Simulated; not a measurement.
# Nudged elastic band run: BCl2H4N

The input (input.yaml):

```yaml
crystal:
  periodic: [false, false, false]
  atoms:
    - { symbol: B, position_ang: [0.088999, -0.59994, 0.288393] }
    - { symbol: "N", position_ang: [0.099621, -0.661988, 1.668562] }
    - { symbol: H, position_ang: [-0.727125, -0.828592, 2.203835] }
    - { symbol: H, position_ang: [0.934708, -0.544066, 2.203817] }
    - { symbol: Cl, position_ang: [1.592255, -0.302155, -0.607683] }
    - { symbol: Cl, position_ang: [-1.427808, -0.819013, -0.607674] }
    - { symbol: H, position_ang: [-0.735163, 3.162109, 0.42622] }
    - { symbol: H, position_ang: [-0.615888, 3.047446, 1.15493] }
basis:
  gaussian: { orbitals: def2-SVP }
hamiltonian:
  xc: hf
neb:
  order_check: false
  images: 9
  f_tol: 0.03
  max_iterations: 60
  final_atoms:
    - { symbol: B, position_ang: [-0.03220105, 0.47875809, 0.07080478] }
    - { symbol: "N", position_ang: [-0.14584241, 0.29310271, 1.68562531] }
    - { symbol: H, position_ang: [-0.31524115, -0.67657666, 1.91028361] }
    - { symbol: H, position_ang: [0.71104914, 0.57735001, 2.13616808] }
    - { symbol: Cl, position_ang: [1.41116494, -0.57942439, -0.41130344] }
    - { symbol: Cl, position_ang: [-1.6613698, -0.12463104, -0.57504402] }
    - { symbol: H, position_ang: [0.15147027, 1.64432488, -0.13901212] }
    - { symbol: H, position_ang: [-0.90943092, 0.8408974, 2.05287779] }
  initial_path:
    images:
      - { positions_ang: [[0.088999, -0.59994, 0.288393], [0.099621, -0.661988, 1.668562], [-0.727125, -0.828592, 2.203835], [0.934708, -0.544066, 2.203817], [1.592255, -0.302155, -0.607683], [-1.427808, -0.819013, -0.607674], [-0.735163, 3.162109, 0.42622], [-0.615888, 3.047446, 1.15493]] }
      - { positions_ang: [[0.07078343, -0.48227884, 0.23153251], [0.07864494, -0.52714783, 1.71563724], [-0.75893347, -0.71136639, 2.25020855], [0.92254127, -0.37921406, 2.24947134], [1.59583839, -0.25003394, -0.6707283], [-1.46448963, -0.65622314, -0.67189126], [-0.67234328, 2.7986631, 0.43221595], [-0.56244265, 2.6614021, 1.19395397]] }
      - { positions_ang: [[0.05256786, -0.36461769, 0.17467202], [0.05766887, -0.39230767, 1.76271249], [-0.79074194, -0.59414077, 2.29658209], [0.91037453, -0.21436211, 2.29512569], [1.59942178, -0.19791289, -0.7337736], [-1.50117125, -0.49343328, -0.73610852], [-0.60952356, 2.43521721, 0.43821189], [-0.50899729, 2.2753582, 1.23297795]] }
      - { positions_ang: [[0.03435229, -0.24695653, 0.11781152], [0.03669281, -0.2574675, 1.80978773], [-0.8225504, -0.47691516, 2.34295564], [0.8982078, -0.04951017, 2.34078003], [1.60300516, -0.14579183, -0.79681891], [-1.53785288, -0.33064342, -0.80032578], [-0.54670384, 2.07177131, 0.44420784], [-0.45555194, 1.8893143, 1.27200192]] }
      - { positions_ang: [[0.01613672, -0.12929537, 0.06095103], [0.01571674, -0.12262734, 1.85686297], [-0.85435887, -0.35968954, 2.38932919], [0.88604106, 0.11534178, 2.38643438], [1.60658855, -0.09367077, -0.85986421], [-1.57453451, -0.16785357, -0.86454304], [-0.48388411, 1.70832541, 0.45020378], [-0.40210658, 1.5032704, 1.3110259]] }
      - { positions_ang: [[-0.00207885, -0.01163421, 0.00409054], [-0.00525932, 0.01221283, 1.90393822], [-0.88616734, -0.24246393, 2.43570274], [0.87387433, 0.28019372, 2.43208872], [1.61017194, -0.04154972, -0.92290951], [-1.61121613, -0.00506371, -0.9287603], [-0.42106439, 1.34487952, 0.45619973], [-0.34866123, 1.1172265, 1.35004987]] }
      - { positions_ang: [[-0.00810329, 0.08644425, 0.01743339], [-0.03337594, 0.0683908, 1.86027564], [-0.7719821, -0.32928647, 2.33061891], [0.84130929, 0.33962498, 2.37290459], [1.57037054, -0.14912465, -0.8205883], [-1.62124687, -0.02897717, -0.85801704], [-0.30655746, 1.40476859, 0.33715736], [-0.46081517, 1.06196068, 1.49061546]] }
      - { positions_ang: [[-0.01412773, 0.18452271, 0.03077624], [-0.06149256, 0.12456878, 1.81661305], [-0.65779686, -0.41610902, 2.22553509], [0.80874425, 0.39905624, 2.31372046], [1.53056914, -0.25669959, -0.71826708], [-1.6312776, -0.05289064, -0.78727379], [-0.19205053, 1.46465766, 0.21811499], [-0.57296911, 1.00669486, 1.63118104]] }
      - { positions_ang: [[-0.02015217, 0.28260117, 0.04411909], [-0.08960917, 0.18074676, 1.77295047], [-0.54361163, -0.50293157, 2.12045126], [0.77617921, 0.4584875, 2.25453633], [1.49076774, -0.36427452, -0.61594587], [-1.64130833, -0.07680411, -0.71653053], [-0.0775436, 1.52454674, 0.09907262], [-0.68512305, 0.95142904, 1.77174663]] }
      - { positions_ang: [[-0.02617661, 0.38067963, 0.05746194], [-0.11772579, 0.23692473, 1.72928789], [-0.42942639, -0.58975411, 2.01536744], [0.74361417, 0.51791875, 2.19535221], [1.45096634, -0.47184945, -0.51362465], [-1.65133907, -0.10071758, -0.64578727], [0.03696333, 1.58443581, -0.01996975], [-0.79727699, 0.89616322, 1.91231221]] }
      - { positions_ang: [[-0.03220105, 0.47875809, 0.07080478], [-0.14584241, 0.29310271, 1.68562531], [-0.31524115, -0.67657666, 1.91028361], [0.71104914, 0.57735001, 2.13616808], [1.41116494, -0.57942439, -0.41130344], [-1.6613698, -0.12463104, -0.57504402], [0.15147027, 1.64432488, -0.13901212], [-0.90943092, 0.8408974, 2.05287779]] }
```

Run as:

```bash
$ dft run input.yaml --threads 1 --pin off --max-ram 2048MiB --backend cpu --events-out ev --progress --plain --runs-dir out
```

Output, in part (warnings, iteration lines, the closing report on the highest movable image, with atoms numbered from 0):

```
NEB end point (image 0): max|allowed force component| = 1.697e-2 eV/Å (the criterion of neb.relax_end_points is 1.000e-2)
NEB end point (image 10): max|allowed force component| = 1.224e-2 eV/Å (the criterion of neb.relax_end_points is 1.000e-2)
NEB iter   1: max|band force component| = 6.175e0 eV/Å  barrier→ = 5.3100 eV  barrier← = 5.3513 eV  Δτ_max = 0.2000 Å  (393 SCF iters)
NEB iter   2: max|band force component| = 2.733e0 eV/Å  barrier→ = 3.5999 eV  barrier← = 3.6412 eV  Δτ_max = 0.2000 Å  (294 SCF iters)
NEB iter   3: max|band force component| = 7.616e0 eV/Å  barrier→ = 3.2055 eV  barrier← = 3.2468 eV  Δτ_max = 0.1007 Å  (288 SCF iters)
NEB iter   4: max|band force component| = 1.894e0 eV/Å  barrier→ = 2.4950 eV  barrier← = 2.5362 eV  Δτ_max = 0.1392 Å  (287 SCF iters)
NEB iter   5: max|band force component| = 1.093e0 eV/Å  barrier→ = 2.0430 eV  barrier← = 2.0843 eV  Δτ_max = 0.0811 Å  (290 SCF iters)
NEB iter   6: max|band force component| = 1.247e0 eV/Å  barrier→ = 1.9435 eV  barrier← = 1.9847 eV  Δτ_max = 0.0405 Å  (281 SCF iters)
NEB iter   7: max|band force component| = 1.691e0 eV/Å  barrier→ = 1.9739 eV  barrier← = 2.0152 eV  CI = image 5  Δτ_max = 0.0797 Å  (273 SCF iters)
NEB iter   8: max|band force component| = 1.381e0 eV/Å  barrier→ = 2.2498 eV  barrier← = 2.2910 eV  CI = image 5  Δτ_max = 0.1533 Å  (272 SCF iters)
NEB iter   9: max|band force component| = 1.051e0 eV/Å  barrier→ = 2.4987 eV  barrier← = 2.5399 eV  CI = image 5  Δτ_max = 0.1060 Å  (278 SCF iters)
NEB iter  10: max|band force component| = 1.944e0 eV/Å  barrier→ = 2.5158 eV  barrier← = 2.5570 eV  CI = image 5  Δτ_max = 0.0530 Å  (269 SCF iters)
NEB iter  11: max|band force component| = 6.493e-1 eV/Å  barrier→ = 2.4625 eV  barrier← = 2.5037 eV  CI = image 5  Δτ_max = 0.0328 Å  (264 SCF iters)
NEB iter  12: max|band force component| = 4.846e-1 eV/Å  barrier→ = 2.4549 eV  barrier← = 2.4961 eV  CI = image 5  Δτ_max = 0.0089 Å  (257 SCF iters)
NEB iter  13: max|band force component| = 1.182e-1 eV/Å  barrier→ = 2.4538 eV  barrier← = 2.4950 eV  CI = image 5  Δτ_max = 0.0060 Å  (234 SCF iters)
NEB iter  14: max|band force component| = 4.941e-2 eV/Å  barrier→ = 2.4533 eV  barrier← = 2.4946 eV  CI = image 5  Δτ_max = 0.0064 Å  (218 SCF iters)
NEB iter  15: max|band force component| = 2.682e-2 eV/Å  barrier→ = 2.4533 eV  barrier← = 2.4945 eV  CI = image 5  Δτ_max = 0.0000 Å  (536 SCF iters)
Total energy: -27214.97962323 eV, -1000.1320541780 hartree
Atom 0 at    -0.094620     0.278498     0.245520 Å, force    -0.011026     0.003019    -0.009663 eV/Å
Atom 1 at    -0.073219     0.110824     1.778115 Å, force     0.019152     0.021888     0.003330 eV/Å
Atom 2 at    -0.841742    -0.389345     2.185568 Å, force    -0.005292     0.006763    -0.003656 eV/Å
Atom 3 at     0.808902    -0.137590     2.186909 Å, force    -0.003381    -0.004579     0.001221 eV/Å
Atom 4 at     1.509049     0.016602    -0.555904 Å, force    -0.003531     0.002876     0.004491 eV/Å
Atom 5 at    -1.573599    -0.401444    -0.550397 Å, force     0.003694    -0.000606    -0.000566 eV/Å
Atom 6 at    -0.281354     1.646102     0.249394 Å, force     0.002013    -0.000426     0.009215 eV/Å
Atom 7 at    -0.243816     1.330153     1.191196 Å, force    -0.001629    -0.028935    -0.004371 eV/Å
Dipole moment:    -0.017547     0.150988     0.779769 e Å
```

The forces met the threshold. Neighbouring images differ by up to 1.5 eV, so the band resolves the path poorly. A vibrational analysis at the climbing image gives one clearly imaginary mode, 1852i cm⁻¹: a first-order saddle point. The orbitals stay closed-shell, which can raise the energy where a bond breaks towards radicals; this wasn't checked here.

Final band (atoms are numbered from 1 in the order of the input):

| image | path coordinate (Å) | energy (kcal/mol) | H7–H8 (Å) | B1–H7 (Å) | N2–H8 (Å) |
| --- | --- | --- | --- | --- | --- |
| 0 | 0.00 | 0.0 | 0.75 | 3.85 | 3.81 |
| 1 | 0.58 | 0.1 | 0.75 | 3.41 | 3.33 |
| 2 | 1.16 | 1.1 | 0.74 | 2.96 | 2.88 |
| 3 | 1.75 | 5.7 | 0.74 | 2.47 | 2.43 |
| 4 | 2.33 | 25.3 | 0.75 | 1.90 | 1.92 |
| 5 | 2.91 | 56.6 | 0.99 | 1.38 | 1.36 |
| 6 | 3.40 | 22.3 | 1.53 | 1.23 | 1.04 |
| 7 | 3.90 | 3.0 | 2.11 | 1.20 | 1.00 |
| 8 | 4.39 | 0.7 | 2.38 | 1.20 | 1.01 |
| 9 | 4.89 | -0.4 | 2.46 | 1.20 | 1.01 |
| 10 | 5.38 | -1.0 | 2.56 | 1.20 | 1.01 |

The run took 2.4 min on 1 thread of Arm Neoverse V2, on a shared host, peak memory 0.15 GiB.
